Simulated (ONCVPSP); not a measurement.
# Ac: ONCV pseudisation with PW91, fully relativistic reference atom.

```json
{
 "Element": "actinium",
 "Generator": "ONCVPSP 4.0.1",
 "Type": "optimised norm-conserving Vanderbilt (ONCV)",
 "Functional": "PW91",
 "Relativity": "fully relativistic",
 "Frozen core": "[Rn]",
 "Valence charge": "3",
 "Reference configuration": "6d1 7s2",
 "Partial waves": "7s: rc 3.75 bohr, ncon 4, nbas 7, qcut 2.1 1/bohr, 1 projector; p scattering state at 0.42 Ha: rc 3.65 bohr, ncon 4, nbas 8, qcut 2 1/bohr, 1 projector; 6d: rc 3.50 bohr, ncon 4, nbas 9, qcut 3 1/bohr, 1 projector; f scattering state at 0.3 Ha: rc 2.90 bohr, ncon 3, nbas 6, qcut 3.7 1/bohr, 2 projectors, debl 0.6 Ha",
 "Local potential": "polynomial inside 2.10 bohr (lpopt 5, dvloc0 1 Ha)",
 "Core correction": "Teter function, fcfact 5.25, rcfact 1.75"
}
```

Open shells are filled in proportion to 2j + 1.

(1) Does this generation succeed?

Results:

(1) No. ONCVPSP 4.0.1 stopped with "ERROR pspot: first pseudo wave function has node, program will stop": the optimised pseudo-wave of the first projector has a node, so the radial equation cannot be inverted for a potential. It happened in the s channel.

The ONCVPSP run behind this lasted 0.63 s of wall time on one thread (processor not recorded).
